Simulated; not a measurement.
Reactions of C2H7ClOSSi (`CO[SiH](Cl)SC`).

Calculated with an electronic-structure code (gas phase, PBE0-D4/def2-TZVP geometries, no zero-point term in ΔE). CCSD(T)/CBS adds triple-zeta CCSD(T) − MP2 to the extrapolated MP2 energy (def2 sets, frozen cores). This one scheme is used for every species, atoms too. Functionals use def2-TZVPP. No spin–orbit coupling; open shells (•) take unrestricted orbitals. Spin–orbit coupling would lower the free atoms: a little for C, Cl, O, S, Si. One conformer a species, not always the lowest.

```json
{"reaction": "`CO[SiH](Cl)SC` + `OC1NCS1` → `CN1CSC1O` + `CO[SiH](S)Cl`", "PBE-D4 (eV)": "-0.17", "HF/CBS(def2) (eV)": "-0.19", "CCSD(T)/CBS(def2) (eV)": "-0.19"}
{"reaction": "`CO[SiH](Cl)SC` + NH₃ → `CS[SiH](N)Cl` + CH₃OH", "PBE-D4 (eV)": "0.40", "HF/CBS(def2) (eV)": "0.47", "CCSD(T)/CBS(def2) (eV)": "0.45"}
{"reaction": "`CO[SiH](Cl)SC` + `CN[Si](O)(F)Cl` → `CN[Si](F)(Cl)OC` + `CO[SiH](S)Cl`", "PBE-D4 (eV)": "0.46", "HF/CBS(def2) (eV)": "0.33", "CCSD(T)/CBS(def2) (eV)": "0.47"}
{"reaction": "`CO[SiH](Cl)SC` + H–F → `CS[SiH](F)Cl` + CH₃OH", "PBE-D4 (eV)": "-0.39", "HF/CBS(def2) (eV)": "-0.49", "CCSD(T)/CBS(def2) (eV)": "-0.35"}
{"reaction": "`CO[SiH](Cl)SC` → `CO[Si]Cl` + CH₃SH", "PBE-D4 (eV)": "1.90", "HF/CBS(def2) (eV)": "1.91", "CCSD(T)/CBS(def2) (eV)": "2.04"}
{"reaction": "`CO[SiH](Cl)SC` + NH₃ → `CO[SiH](N)Cl` + CH₃SH", "PBE-D4 (eV)": "0.06", "HF/CBS(def2) (eV)": "-0.24", "CCSD(T)/CBS(def2) (eV)": "-0.03"}
{"reaction": "`CO[SiH](Cl)SC` + `O[SiH3]` → `CO[SiH](Cl)O[SiH3]` + CH₃SH", "PBE-D4 (eV)": "-0.56", "HF/CBS(def2) (eV)": "-1.03", "CCSD(T)/CBS(def2) (eV)": "-0.73"}
{"reaction": "`CO[SiH](Cl)SC` + CH₃OH → `CO[SiH](Cl)OC` + CH₃SH", "PBE-D4 (eV)": "-0.37", "HF/CBS(def2) (eV)": "-0.75", "CCSD(T)/CBS(def2) (eV)": "-0.50"}
{"reaction": "`CO[SiH](Cl)SC` + H₂S → `CO[SiH](S)Cl` + CH₃SH", "PBE-D4 (eV)": "0.04", "HF/CBS(def2) (eV)": "-0.02", "CCSD(T)/CBS(def2) (eV)": "0.04"}
{"reaction": "`CO[SiH](Cl)SC` → 2 C• + Cl• + 7 H• + O• + S• + Si•", "PBE-D4 (eV)": "50.13", "HF/CBS(def2) (eV)": "36.39", "CCSD(T)/CBS(def2) (eV)": "49.49"}
```

Largest T1 diagnostic: 0.014, for `CO[Si]Cl`.

Wall times of runs on species here (2 to 14 atoms): PBE-D4/def2-TZVPP single point (18 runs), 0.2 to 23 s each on 2 to 4 threads, plus one NVIDIA H100 GPU for 5 of the runs; PBE0-D4/def2-TZVP vibrational analysis (12 runs), 1.2 s to 2.7 min each on 2 to 4 threads, plus one NVIDIA H100 GPU for one of the runs. They ran on various AMD EPYC, Arm Neoverse and Intel Xeon processors (where recorded). Some hosts and some GPUs were shared with other jobs. The program was a development build.
